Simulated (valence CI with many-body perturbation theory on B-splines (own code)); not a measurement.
**Rf⁵⁵⁺: M1 decay**

Calculated by configuration interaction combined with many-body perturbation theory (CI+MBPT): three valence electrons over a frozen Dirac-Fock core [Kr] 4d10, radial functions for each j: 7 s, 7 p, 7 d, 7 f, 4 g, 2 h, with the one-electron correlation potential Σ1 (screened to all orders), the two-electron term Σ2, the three-electron term Σ3, Breit, model QED; selected single and double excitations, second order for the rest, scaled by the run's own slope (own B-spline code, finite nucleus).

No measured spectrum was set against this ion. As an estimate, large intervals hold to a few tenths of a per cent, small ones and those within an open d or f shell to about a per cent. The list stops below the first excitations out of the core. The start configuration was taken from a lighter ion of the sequence.

Lines 51 to 100 of 120 in falling wavelength, among levels below 296.08 eV, chosen from the decays that carry over 1 % of a level's rate. Wavelengths and rates use the calculated energies. Weak lines are less certain than strong ones. Lines between different terms over intervals too small for the method are left out, as are lines whose strength nearly cancels. The highest levels of a list are the least certain. Branching is blank where the lifetime is uncertain.

Levels are named by their leading jj configuration (3d3/2^4 stands for four electrons in 3d with j = 3/2), which in mixed levels can hold well under half, so a name can repeat and another be missing. Letters in brackets count levels of one name in rising energy.

| λ vac (Å) | Upper | Lower | Type | A (s⁻¹) | Branch % |
| --- | --- | --- | --- | --- | --- |
| 439.4 | (4f5/2 4f7/2^2) J=11/2 [b] | (4f5/2^2 4f7/2) J=11/2 [b] | M1 | 1.29e+05 |  |
| 437.2 | (4f5/2 4f7/2^2) J=1/2 | (4f5/2^2 4f7/2) J=3/2 [b] | M1 | 1.94e+05 | 81.8 |
| 435.3 | (4f5/2 4f7/2^2) J=1/2 | (4f5/2^2 4f7/2) J=1/2 | M1 | 2.47e+04 | 10.4 |
| 431.6 | (4f5/2 4f7/2^2) J=5/2 [a] | (4f5/2^2 4f7/2) J=7/2 [b] | M1 | 3.50e+04 | 14.4 |
| 429.5 | (4f5/2 4f7/2^2) J=13/2 [b] | (4f5/2^2 4f7/2) J=11/2 [b] | M1 | 5.67e+04 | 41.5 |
| 428.5 | (4f5/2 4f7/2^2) J=9/2 [b] | (4f5/2^2 4f7/2) J=7/2 [b] | M1 | 2.51e+05 | 70.6 |
| 428.2 | (4f5/2 4f7/2^2) J=7/2 [a] | (4f5/2^2 4f7/2) J=7/2 [a] | M1 | 8.53e+04 | 23.6 |
| 426.9 | (4f5/2 4f7/2^2) J=15/2 | (4f5/2^2 4f7/2) J=13/2 | M1 | 1.21e+05 |  |
| 423.5 | (4f5/2 4f7/2^2) J=11/2 [a] | (4f5/2^2 4f7/2) J=13/2 | M1 | 1.70e+04 | 7.2 |
| 421.9 | (4f5/2 4f7/2^2) J=7/2 [a] | (4f5/2^2 4f7/2) J=5/2 [a] | M1 | 2.38e+05 | 65.6 |
| 409.6 | (4f5/2 4f7/2^2) J=3/2 [a] | (4f5/2^2 4f7/2) J=3/2 [a] | M1 | 3.08e+05 | 80.5 |
| 405.0 | (4f5/2 4f7/2^2) J=3/2 [a] | (4f5/2^2 4f7/2) J=5/2 [a] | M1 | 4.56e+04 | 11.9 |
| 400.5 | (4f7/2^3) J=9/2 | (4f5/2 4f7/2^2) J=7/2 [a] | M1 | 2.07e+05 | 40.0 |
| 400.4 | (4f5/2 4f7/2^2) J=3/2 [b] | (4f5/2^2 4f7/2) J=3/2 [b] | M1 | 9.95e+04 | 22.9 |
| 399.1 | (4f5/2 4f7/2^2) J=13/2 [a] | (4f5/2^2 4f7/2) J=11/2 [a] | M1 | 4.53e+05 | 91.2 |
| 398.8 | (4f5/2 4f7/2^2) J=3/2 [b] | (4f5/2^2 4f7/2) J=1/2 | M1 | 2.04e+05 | 46.8 |
| 398.6 | (4f5/2 4f7/2^2) J=3/2 [b] | (4f5/2^2 4f7/2) J=5/2 [b] | M1 | 5.83e+04 | 13.4 |
| 397.6 | (4f5/2 4f7/2^2) J=9/2 [a] | (4f5/2^2 4f7/2) J=9/2 [a] | M1 | 2.74e+05 | 66.1 |
| 395.6 | (4f5/2 4f7/2^2) J=7/2 [b] | (4f5/2^2 4f7/2) J=9/2 [b] | M1 | 2.71e+03 | 1.0 |
| 386.7 | (4f5/2^2 4f7/2) J=9/2 [a] | (4f5/2^3) J=9/2 | M1 | 1.88e+05 | 99.8 |
| 382.0 | (4f5/2 4f7/2^2) J=13/2 [b] | (4f5/2^2 4f7/2) J=15/2 | M1 | 1.95e+04 | 14.3 |
| 380.8 | (4f5/2 4f7/2^2) J=5/2 [b] | (4f5/2^2 4f7/2) J=3/2 [b] | M1 | 9.73e+04 | 18.4 |
| 380.6 | (4f5/2 4f7/2^2) J=11/2 [a] | (4f5/2^2 4f7/2) J=9/2 [a] | M1 | 1.52e+05 | 64.1 |
| 379.8 | (4f7/2^3) J=9/2 | (4f5/2 4f7/2^2) J=9/2 [a] | M1 | 2.10e+05 | 40.6 |
| 379.2 | (4f5/2 4f7/2^2) J=5/2 [b] | (4f5/2^2 4f7/2) J=5/2 [b] | M1 | 2.10e+05 | 39.6 |
| 377.1 | (4f5/2 4f7/2^2) J=7/2 [a] | (4f5/2^2 4f7/2) J=9/2 [a] | M1 | 6.58e+03 | 1.8 |
| 376.8 | (4f5/2 4f7/2^2) J=5/2 [a] | (4f5/2^2 4f7/2) J=7/2 [a] | M1 | 7.08e+04 | 29.2 |
| 375.8 | (4f5/2 4f7/2^2) J=5/2 [a] | (4f5/2^2 4f7/2) J=3/2 [a] | M1 | 8.06e+04 | 33.3 |
| 374.4 | (4f5/2 4f7/2^2) J=9/2 [b] | (4f5/2^2 4f7/2) J=7/2 [a] | M1 | 2.69e+04 | 7.6 |
| 373.3 | (4f7/2^3) J=15/2 | (4f5/2 4f7/2^2) J=13/2 [a] | M1 | 3.59e+05 | 71.6 |
| 372.0 | (4f5/2 4f7/2^2) J=5/2 [a] | (4f5/2^2 4f7/2) J=5/2 [a] | M1 | 2.93e+04 | 12.1 |
| 370.2 | (4f5/2 4f7/2^2) J=17/2 | (4f5/2^2 4f7/2) J=15/2 | M1 | 1.23e+05 | 98.6 |
| 367.7 | (4f5/2^2 4f7/2) J=5/2 [b] | (4f5/2^3) J=3/2 | M1 | 8.11e+04 | 40.5 |
| 367.5 | (4f5/2^2 4f7/2) J=1/2 | (4f5/2^3) J=3/2 | M1 | 1.44e+05 | 99.2 |
| 366.1 | (4f5/2^2 4f7/2) J=3/2 [b] | (4f5/2^3) J=3/2 | M1 | 2.48e+03 | 3.5 |
| 365.6 | (4f5/2 4f7/2^2) J=5/2 [c] | (4f5/2^2 4f7/2) J=7/2 [c] | M1 | 1.71e+05 |  |
| 361.5 | (4f5/2 4f7/2^2) J=9/2 [c] | (4f5/2^2 4f7/2) J=9/2 [b] | M1 | 5.37e+04 |  |
| 352.6 | (4f5/2 4f7/2^2) J=7/2 [b] | (4f5/2^2 4f7/2) J=5/2 [b] | M1 | 1.92e+05 | 71.3 |
| 352.1 | (4f5/2 4f7/2^2) J=5/2 [b] | (4f5/2^2 4f7/2) J=7/2 [b] | M1 | 9.02e+04 | 17.0 |
| 351.4 | (4f5/2 4f7/2^2) J=1/2 | (4f5/2^2 4f7/2) J=3/2 [a] | M1 | 1.72e+04 | 7.3 |
| 346.7 | (4f5/2 4f7/2^2) J=9/2 [a] | (4f5/2^2 4f7/2) J=11/2 [a] | M1 | 4.42e+04 | 10.7 |
| 345.1 | (4f5/2 4f7/2^2) J=11/2 [b] | (4f5/2^2 4f7/2) J=13/2 | M1 | 1.98e+04 |  |
| 344.6 | (4f5/2^2 4f7/2) J=7/2 [a] | (4f5/2^3) J=9/2 | M1 | 4.56e+04 | 90.7 |
| 339.0 | (4f5/2 4f7/2^2) J=13/2 [b] | (4f5/2^2 4f7/2) J=13/2 | M1 | 5.68e+04 | 41.6 |
| 333.8 | (4f5/2 4f7/2^2) J=11/2 [a] | (4f5/2^2 4f7/2) J=11/2 [a] | M1 | 5.41e+04 | 22.8 |
| 331.4 | (4f5/2 4f7/2^2) J=7/2 [c] | (4f5/2^2 4f7/2) J=9/2 [b] | M1 | 1.17e+05 | 65.8 |
| 329.1 | (4f5/2 4f7/2^2) J=7/2 [b] | (4f5/2^2 4f7/2) J=7/2 [b] | M1 | 2.18e+04 | 8.1 |
| 328.6 | (4f5/2 4f7/2^2) J=9/2 [c] | (4f5/2^2 4f7/2) J=11/2 [b] | M1 | 7.33e+04 |  |
| 324.3 | (4f5/2 4f7/2^2) J=3/2 [b] | (4f5/2^2 4f7/2) J=5/2 [a] | M1 | 7.07e+04 | 16.2 |
| 316.1 | (4f5/2 4f7/2^2) J=11/2 [b] | (4f5/2^2 4f7/2) J=9/2 [a] | M1 | 9.13e+03 |  |

Run time: the run behind this took 54 s of wall time on one thread of Intel Xeon at 2.3 GHz. The host was shared with other jobs, which can slow a run.
